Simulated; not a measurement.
A set of 12 reactions (ligand exchange), with CCSD(T)/CBS values in kJ/mol:

```
                                                                          reaction     ΔE
                                    `BO[SiH](S)Cl` + CH₃SH → `BSC` + `O[SiH](S)Cl`   22.8
                                          `C[Se]B(F)Cl` + H–F → `C[Se]B(F)F` + HCl  -51.8
                 `[CH3][Al]([CH3])[N]=C=O` + H–F → `[CH3][Al]([CH3])[F]` + `N=C=O`  -37.4
 `C#[C][Hf]([OH])([Cl])[N](C)C` + `CNC` → `C[N](C)[Hf]([OH])([Cl])[N](C)C` + `C#C`  -31.2
`[SiH3][N]1[CH2][AlH]1` + `CN[SiH2]Cl` → `CN([SiH3])[SiH2]Cl` + `[CH2]1[NH][AlH]1`   18.6
                         `[SH][Al]([SH])[Br]` + CH₃OH → `C[O][Al]([SH])[SH]` + HBr   30.5
                                        `F[SiH]1BCO1` + HCl → `Cl[SiH]1BCO1` + H–F   37.4
          `CC(O)O[SiH3]` + `[OH][Al]([F])[F]` → `[F][Al]([F])[O][SiH3]` + `CC(O)O`  -30.2
                                        `B[AsH2]` + `C[SeH]` → `C[Se][AsH2]` + BH₃   -4.5
                                        `[Cl][SnH3]` + `OCO` → `OC[O][SnH3]` + HCl   82.1
          `[CH3][Al]([SiH3])[BH]O` + `O[Si]O` → `O[Si]O[SiH3]` + `[CH3][AlH][BH]O`  -84.8
                            `[F][Ga]([Cl])[Br]` + HCl → `[Cl][Ga]([Cl])[Br]` + H–F  -38.7
```

Isolated molecules relaxed with PBE0-D4/def2-TZVP; ΔE leaves out vibrations. CBS: MP2 limit from def2 TZ/QZ plus the TZ coupled-cluster correction, frozen cores. This one scheme is used for every species. Functionals use def2-TZVPP. B3LYP here is the variant with VWN-RPA as its local correlation; programs differ in this. Elements past krypton have def2 core potentials. For As, Br, Ga, Hf, Se, Sn outer-core shells are correlated without core-valence functions, which leaves a few kJ/mol of doubt a bond. Scalar relativity is left out up to krypton. One conformer a species, not always the lowest.

Question: Give the mean, mean absolute and largest difference (level minus CCSD(T)/CBS, kJ/mol) for: PBE0-D4, ωB97X-V, ωB97M-V, B2PLYP, r2SCAN, PBE0, B3LYP, HF/def2-TZVPP, SCS-MP2/def2-TZVPP, HF/def2-QZVPP, SCS-MP2/def2-QZVPP, HF/CBS(def2), MP2/CBS(def2), CCSD/CBS(def2). (Best estimate.)

Answer: Computed: 
```tsv
level	mean	mean absolute	largest
PBE0-D4	2.0	4.4	18.3
ωB97X-V	0.5	3.5	9.1
ωB97M-V	-0.1	3.6	-7.1
B2PLYP	0.0	5.5	9.3
r2SCAN	1.0	5.2	8.4
PBE0	2.9	6.1	18.2
B3LYP	0.9	7.6	-14.3
HF/def2-TZVPP	1.8	15.1	-31.8
SCS-MP2/def2-TZVPP	-0.9	4.6	-14.8
HF/def2-QZVPP	1.6	16.0	-34.5
SCS-MP2/def2-QZVPP	-0.9	3.9	-15.5
HF/CBS(def2)	1.6	16.1	-34.9
MP2/CBS(def2)	-0.9	4.0	-9.1
CCSD/CBS(def2)	0.3	2.1	4.4
```

The largest T1 diagnostic in the set is 0.018, for `N=C=O` (customary mark 0.02).

CCSD(T)/CBS is a level of theory with its own doubt, and the functionals carry their triple-zeta basis error, so these figures describe this set and don't rank the functionals.

Wall-clock times of runs on species here (2 to 22 atoms): PBE0-D4/def2-TZVPP single point (42 runs), 0.15 to 8 s each on 2 to 4 threads, plus one NVIDIA H100 GPU for 2 of the runs; wB97M-V/def2-TZVPP single point (42 runs), 0.55 to 27 s each on 2 to 4 threads, plus one NVIDIA H100 GPU for 2 of the runs; MP2/def2-QZVPP single point (31 runs), 4.4 to 54 s each on 2 to 4 threads, plus one NVIDIA H100 GPU for 3 of the runs; PBE0-D4/def2-TZVP vibrational analysis (35 runs), 1.2 s to 4.4 min each on 2 to 4 threads, plus one NVIDIA H100 GPU for one of the runs. They ran on various AMD EPYC, Arm Neoverse and Intel Xeon processors (where recorded). Some hosts and some GPUs were shared, so the times are rough. The program was a development build.
